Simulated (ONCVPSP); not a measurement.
# Building the ONCV potential for Lr (Z = 103) (PW91, scalar-relativistic).

The input file (ONCVPSP 4.0.1):

```
# ATOM AND REFERENCE CONFIGURATION
# atsym  z   nc   nv     iexc    psfile
  Lr 103.00   13    6  -109134      upf
#
#   n    l    f
    1    0    2.00
    2    0    2.00
    2    1    6.00
    3    0    2.00
    3    1    6.00
    3    2   10.00
    4    0    2.00
    4    1    6.00
    4    2   10.00
    4    3   14.00
    5    0    2.00
    5    1    6.00
    5    2   10.00
    5    3   13.00
    6    0    2.00
    6    1    6.00
    6    2    1.00
    7    0    2.00
    7    1    1.00
#
# PSEUDOPOTENTIAL AND OPTIMIZATION
# lmax
    3
#
#   l,   rc,      ep,       ncon, nbas, qcut
    0    1.60    0.00    4    8    8.80
    1    1.90    0.00    3    7    8.50
    2    2.95    0.00    4    8    5.10
    3    1.45    0.00    4    9   13.40
#
# LOCAL POTENTIAL
# lloc, lpopt,  rc(5),   dvloc0
    3    5    1.45    0.00
#
# VANDERBILT-KLEINMAN-BYLANDER PROJECTORs
# l, nproj, debl
    0    2    1.20
    1    2    1.20
    2    1    1.40
    3    0    3.00
#
# MODEL CORE CHARGE
# icmod, fcfact, rcfact
    3    2.25    1.80
#
# LOG DERIVATIVE ANALYSIS
# epsh1, epsh2, depsh
   -4.00    5.00    0.02
#
# OUTPUT GRID
# rlmax, drl
    6.00    0.01
#
# TEST CONFIGURATIONS
# ncnf
    4
# nvcnf
#   n    l    f
    6
    5    3   14.00
    6    0    2.00
    6    1    6.00
    6    2    0.00
    7    0    2.00
    7    1    1.00
#
    6
    5    3   14.00
    6    0    2.00
    6    1    6.00
    6    2    0.00
    7    0    2.00
    7    1    0.00
#
    6
    5    3   14.00
    6    0    2.00
    6    1    6.00
    6    2    0.00
    7    0    1.00
    7    1    0.00
#
    6
    5    3   14.00
    6    0    2.00
    6    1    6.00
    6    2    0.00
    7    0    1.00
    7    1    1.00
#
```

Command:

```bash
oncvpsp.x < Lr.dat > Lr.out
```

Resulting log (shortened: citation, most of the input echo, consistency checks and plot data are left out):

```
ONCVPSP  (Optimized Norm-Conservinng Vanderbilt PSeudopotential)
scalar-relativistic version 4.0.1

#   n    l    f        energy (Ha)
    1    0    2.00    -5.6729872E+03
    2    0    2.00    -1.1102444E+03
    2    1    6.00    -8.7604176E+02
    3    0    2.00    -2.9022107E+02
    3    1    6.00    -2.2692620E+02
    3    2   10.00    -1.8215557E+02
    4    0    2.00    -7.8844960E+01
    4    1    6.00    -5.8317216E+01
    4    2   10.00    -4.1253536E+01
    4    3   14.00    -2.4335572E+01
    5    0    2.00    -1.8710895E+01
    5    1    6.00    -1.2072827E+01
    5    2   10.00    -6.1344336E+00
    5    3   13.00    -7.2050410E-01
    6    0    2.00    -2.8718635E+00
    6    1    6.00    -1.3091976E+00
    6    2    1.00    -1.5508131E-01
    7    0    2.00    -2.6808447E-01
    7    1    1.00    -7.5463573E-02

Reference configufation results
  iterations    35
  all-electron total energy (Ha)   -3.75513934D+04

Begin loop to  construct optimized pseudo wave functions
and semi-local pseudopoentials for all angular momenta

Calculating optimized projector #   1

 for l=   0

    Fraction of norm inside rc  0.882666
    Optimizing pswf for qcut=   8.79 a_B^-1,  ecut=  38.67 Ha
    Residual kinetic energy error=  1.77D-07 Ha
 ERROR pspot:  first pseudo wave function has node,          program will stop
 ERROR pspot: try changing psp parameters for this l
```

The run stopped because the optimised pseudo-wave of the first projector has a node, so the radial equation cannot be inverted for a potential.

The run took about 0.39 s on one core of a shared server CPU.
